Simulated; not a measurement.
The numbers below are computed, except where a source is named.
All-electron atom: the curium ion Cm51+ in [Kr] 4d9.

Level of theory: scalar-relativistic Kohn-Sham, PBE, spin-unpolarised, spherical densities, point nucleus (a radial shooting solver on a logarithmic mesh with Libxc functionals).

Energy parts (eV):
part                       energy
total                  -800243.89
kinetic                 971043.47
electron-nucleus      -1927521.20
Hartree                 167244.08
exchange-correlation    -11010.23

Orbitals (lengths in bohr, moments of r in powers of bohr; <r^-3> diverges for s and p1/2):
[
 {"orbital": "1s", "occ.": "2", "eigenvalue (eV)": "-131514.4", "<r^4>": "1.547e-07", "<r^-3>": "-", "<1/r>": "133.4"},
 {"orbital": "2s", "occ.": "2", "eigenvalue (eV)": "-27048.66", "<r^4>": "0.00002073", "<r^-3>": "-", "<1/r>": "31.43"},
 {"orbital": "2p", "occ.": "6", "eigenvalue (eV)": "-22552.86", "<r^4>": "0.00001983", "<r^-3>": "57120", "<1/r>": "25.51"},
 {"orbital": "3s", "occ.": "2", "eigenvalue (eV)": "-8765.578", "<r^4>": "0.0007052", "<r^-3>": "-", "<1/r>": "11.62"},
 {"orbital": "3p", "occ.": "6", "eigenvalue (eV)": "-7523.978", "<r^4>": "0.0008589", "<r^-3>": "14390", "<1/r>": "9.980"},
 {"orbital": "3d", "occ.": "10", "eigenvalue (eV)": "-6542.481", "<r^4>": "0.0006546", "<r^-3>": "1532", "<1/r>": "9.201"},
 {"orbital": "4s", "occ.": "2", "eigenvalue (eV)": "-3879.170", "<r^4>": "0.01099", "<r^-3>": "-", "<1/r>": "5.449"},
 {"orbital": "4p", "occ.": "6", "eigenvalue (eV)": "-3436.428", "<r^4>": "0.01420", "<r^-3>": "4660", "<1/r>": "4.827"},
 {"orbital": "4d", "occ.": "9", "eigenvalue (eV)": "-3049.081", "<r^4>": "0.01499", "<r^-3>": "486.8", "<1/r>": "4.465"}
]

The highest occupied level is 4d at -3049.1 eV. For comparison, the ionisation energy in NIST's Atomic Spectra Database is 3050 eV (theoretical). In exact Kohn-Sham theory the highest level is minus the ionisation energy, but local and semilocal functionals leave it too shallow, through self-interaction and a potential that decays too fast; potentials with the right tail come closer.

Beside tabulated values, note that spin-unpolarised runs miss the spin-polarisation part of the exchange energy of open shells, and scalar-relativistic runs lack spin-orbit coupling.

The run behind this took 0.14 s on one thread (processor not recorded).
